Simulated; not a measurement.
## Nudged elastic band run: C$_{18}$F

Input file:

```yaml
crystal:
  lattice:
    - [7.398, 0.0, 0.0]
    - [-3.699, 6.406856, 0.0]
    - [0.0, 0.0, 13.0]
  atoms:
    - { symbol: C, position: [0.0041168, 0.00300994, 0.07321275] }
    - { symbol: C, position: [0.22687534, 0.11524942, 0.07208158] }
    - { symbol: C, position: [0.0024101, 0.33581084, 0.07740572] }
    - { symbol: C, position: [0.22656642, 0.44791365, 0.10252648] }
    - { symbol: C, position: [0.00411703, 0.67034661, 0.07320213] }
    - { symbol: C, position: [0.22688069, 0.780873, 0.07207715] }
    - { symbol: C, position: [0.33780232, 0.00351763, 0.06875116] }
    - { symbol: C, position: [0.55988983, 0.11455914, 0.06840547] }
    - { symbol: C, position: [0.33863275, 0.33581482, 0.07737553] }
    - { symbol: C, position: [0.55920868, 0.44756738, 0.07206666] }
    - { symbol: C, position: [0.33864838, 0.67205843, 0.07736803] }
    - { symbol: C, position: [0.55922518, 0.78089046, 0.07205769] }
    - { symbol: C, position: [0.67093561, 0.00352971, 0.06873801] }
    - { symbol: C, position: [0.89358862, 0.11525735, 0.07209363] }
    - { symbol: C, position: [0.67093004, 0.33663045, 0.06874827] }
    - { symbol: C, position: [0.89358651, 0.44755763, 0.07208589] }
    - { symbol: C, position: [0.67146375, 0.67035225, 0.07318424] }
    - { symbol: C, position: [0.8932367, 0.781239, 0.07273478] }
    - { symbol: F, position: [0.22671386, 0.44803627, 0.22357751] }
magnetization:
  spin_polarized: true
basis:
  ecutwfc: 420.0
kpoints:
  mp_grid: { grid: [2, 2, 1] }
hamiltonian:
  xc: pbe
scf:
  occupations: { method: gaussian, width: 0.05 }
  lower_state_search: "off"
neb:
  images: 7
  f_tol: 0.05
  initial_path: linear
  max_iterations: 20
  final_atoms:
    - { symbol: C, position: [0.00426894, 0.00352971, 0.06873801] }
    - { symbol: C, position: [0.22692195, 0.11525735, 0.07209363] }
    - { symbol: C, position: [0.00426337, 0.33663045, 0.06874827] }
    - { symbol: C, position: [0.22691984, 0.44755763, 0.07208589] }
    - { symbol: C, position: [0.00479708, 0.67035225, 0.07318424] }
    - { symbol: C, position: [0.22657003, 0.781239, 0.07273478] }
    - { symbol: C, position: [0.33745013, 0.00300994, 0.07321275] }
    - { symbol: C, position: [0.56020867, 0.11524942, 0.07208158] }
    - { symbol: C, position: [0.33574343, 0.33581084, 0.07740572] }
    - { symbol: C, position: [0.55989975, 0.44791365, 0.10252648] }
    - { symbol: C, position: [0.33745036, 0.67034661, 0.07320213] }
    - { symbol: C, position: [0.56021402, 0.780873, 0.07207715] }
    - { symbol: C, position: [0.67113565, 0.00351763, 0.06875116] }
    - { symbol: C, position: [0.89322316, 0.11455914, 0.06840547] }
    - { symbol: C, position: [0.67196608, 0.33581482, 0.07737553] }
    - { symbol: C, position: [0.89254201, 0.44756738, 0.07206666] }
    - { symbol: C, position: [0.67198171, 0.67205843, 0.07736803] }
    - { symbol: C, position: [0.89255851, 0.78089046, 0.07205769] }
    - { symbol: F, position: [0.56004719, 0.44803627, 0.22357751] }
  order_check: false
```

Run as:

```bash
$ dft run input.yaml --threads 2 --pin off --max-ram 5120MiB --backend cpu --events-out ev --progress --plain --runs-dir out
```

Output, in part (warnings, iteration lines):

```
NEB end point (image 0): max|allowed force component| = 1.664e-2 eV/Å (the criterion of neb.relax_end_points is 1.000e-2)
NEB end point (image 8): max|allowed force component| = 1.662e-2 eV/Å (the criterion of neb.relax_end_points is 1.000e-2)
NEB iter   1: max|band force component| = 2.300e0 eV/Å  barrier→ = 0.8686 eV  barrier← = 0.8686 eV  Δτ_max = 0.1321 Å  (100 SCF iters)
NEB iter   2: max|band force component| = 9.291e-1 eV/Å  barrier→ = 0.4417 eV  barrier← = 0.4417 eV  Δτ_max = 0.1761 Å  (59 SCF iters)
NEB iter   3: max|band force component| = 6.347e-1 eV/Å  barrier→ = 0.3256 eV  barrier← = 0.3256 eV  CI = image 2  Δτ_max = 0.2000 Å  (57 SCF iters)
NEB iter   4: max|band force component| = 4.599e-1 eV/Å  barrier→ = 0.2964 eV  barrier← = 0.2964 eV  CI = image 6  Δτ_max = 0.2000 Å  (57 SCF iters)
NEB iter   5: max|band force component| = 5.516e-1 eV/Å  barrier→ = 0.2974 eV  barrier← = 0.2974 eV  CI = image 2  Δτ_max = 0.1015 Å  (57 SCF iters)
NEB iter   6: max|band force component| = 7.844e-1 eV/Å  barrier→ = 0.3357 eV  barrier← = 0.3357 eV  CI = image 6  Δτ_max = 0.0502 Å  (55 SCF iters)
NEB iter   7: max|band force component| = 5.103e-1 eV/Å  barrier→ = 0.3058 eV  barrier← = 0.3058 eV  CI = image 6  Δτ_max = 0.1002 Å  (52 SCF iters)
NEB iter   8: max|band force component| = 5.446e-1 eV/Å  barrier→ = 0.3243 eV  barrier← = 0.3243 eV  CI = image 6  Δτ_max = 0.0499 Å  (51 SCF iters)
NEB iter   9: max|band force component| = 2.882e-1 eV/Å  barrier→ = 0.2985 eV  barrier← = 0.2985 eV  CI = image 6  Δτ_max = 0.0820 Å  (46 SCF iters)
NEB iter  10: max|band force component| = 7.870e-2 eV/Å  barrier→ = 0.2853 eV  barrier← = 0.2853 eV  CI = image 6  Δτ_max = 0.0332 Å  (49 SCF iters)
NEB iter  11: max|band force component| = 3.947e-2 eV/Å  barrier→ = 0.2848 eV  barrier← = 0.2848 eV  CI = image 2  Δτ_max = 0.0000 Å  (45 SCF iters)
```

It converged. The profile has 2 maxima (images 2, 6) with wells between them (image 4): this band takes more than one step, which may be the mechanism or a detour left from its start path. The order of the point at the top wasn't checked. Limits of this set-up: slab without dipole correction, a typed lattice constant that wasn't relaxed here.

Final band:

| image | path coordinate (Å) | energy (eV) |
| --- | --- | --- |
| 0 | 0.00 | 0.000 |
| 1 | 0.40 | 0.165 |
| 2 | 0.80 | 0.285 |
| 3 | 1.20 | 0.168 |
| 4 | 1.60 | 0.000 |
| 5 | 2.00 | 0.160 |
| 6 | 2.40 | 0.285 |
| 7 | 2.81 | 0.168 |
| 8 | 3.21 | 0.000 |

Time of the run: 6.6 min on 2 threads of Arm Neoverse V2, on a shared host, peak memory 1.9 GiB.
